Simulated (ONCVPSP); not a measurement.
Logarithmic derivatives: oxygen, ONCV

- Element: oxygen (O)
- Generator: ONCVPSP 4.0.1
- Type: optimised norm-conserving Vanderbilt (ONCV)
- Functional: PBE
- Relativity: non-relativistic
- Frozen core: [He]
- Valence charge: 6
- Reference configuration: 2s2 2p2 (charge +2)
- Partial waves: 2s: rc 0.95 bohr, ncon 3, nbas 6, qcut 6.2 1/bohr, 2 projectors, debl 1.7 Ha; 2p: rc 1.30 bohr, ncon 4, nbas 8, qcut 10.9 1/bohr, 1 projector; d scattering state at 0.2 Ha: rc 1.35 bohr, ncon 3, nbas 7, qcut 6.2 1/bohr, 2 projectors, debl 3.9 Ha
- Local potential: polynomial inside 0.60 bohr (lpopt 1, dvloc0 6 Ha)
- Core correction: Teter function, fcfact 5.5, rcfact 1.4

In the s channel the program set the typed energies aside and used -2.142, 0.250 Ha.

The phase is arctan(r·R′/R) of the radial function R(r), unwrapped; energies in Ha, scanned from -4 to 5 Ha. A pole is an energy at which the radial function vanishes at the test radius. The pseudo phase is shifted by a multiple of π to meet the all-electron one at the reference energy, and phase errors are pseudo minus all-electron; the curves can meet again beyond the range given. Levels narrower than the energy grid can be missing from the lists of poles.

Task: For each channel, where are the poles, and over which energies does the pseudopotential scatter like the atom?

Result:

```csv
channel,radius (bohr),reference energy (Ha),"poles, all-electron","poles, pseudo",unbroken range about the reference energy with phases within 0.05 rad,phase error 1 Ha above the reference energy (rad)
s,0.96,-2.14,2.82,2.81,the whole range,+0.000
p,1.32,-1.59,-0.54,-0.53,below 1.4,+0.003
d,1.37,0.20,4.43,4.43,the whole range,-0.000
```

Phases in the p channel:

| E (Ha) | all-electron | pseudo |
| --- | --- | --- |
| -3.98 | 1.003 | 1.005 |
| -3.74 | 0.944 | 0.946 |
| -3.50 | 0.867 | 0.870 |
| -3.26 | 0.762 | 0.766 |
| -3.02 | 0.615 | 0.620 |
| -2.78 | 0.403 | 0.408 |
| -2.54 | 0.100 | 0.105 |
| -2.30 | -0.279 | -0.275 |
| -2.06 | -0.651 | -0.650 |
| -1.82 | -0.943 | -0.942 |
| -1.58 | -1.148 | -1.148 |
| -1.34 | -1.293 | -1.293 |
| -1.10 | -1.400 | -1.399 |
| -0.86 | -1.483 | -1.481 |
| -0.62 | -1.550 | -1.548 |
| -0.38 | -1.608 | -1.604 |
| -0.14 | -1.661 | -1.655 |
| 0.10 | -1.711 | -1.703 |
| 0.34 | -1.761 | -1.750 |
| 0.58 | -1.813 | -1.798 |
| 0.82 | -1.869 | -1.849 |
| 1.06 | -1.934 | -1.905 |
| 1.30 | -2.010 | -1.970 |
| 1.54 | -2.104 | -2.046 |
| 1.78 | -2.226 | -2.141 |
| 2.02 | -2.388 | -2.262 |
| 2.26 | -2.605 | -2.420 |
| 2.50 | -2.886 | -2.626 |
| 2.74 | -3.209 | -2.885 |
| 2.98 | -3.519 | -3.180 |
| 3.22 | -3.772 | -3.468 |
| 3.46 | -3.962 | -3.711 |
| 3.70 | -4.101 | -3.900 |
| 3.94 | -4.204 | -4.043 |
| 4.18 | -4.283 | -4.150 |
| 4.42 | -4.346 | -4.234 |
| 4.66 | -4.396 | -4.299 |
| 4.90 | -4.437 | -4.352 |

The ONCVPSP run behind this needed 4.1 s on one thread (processor not recorded).
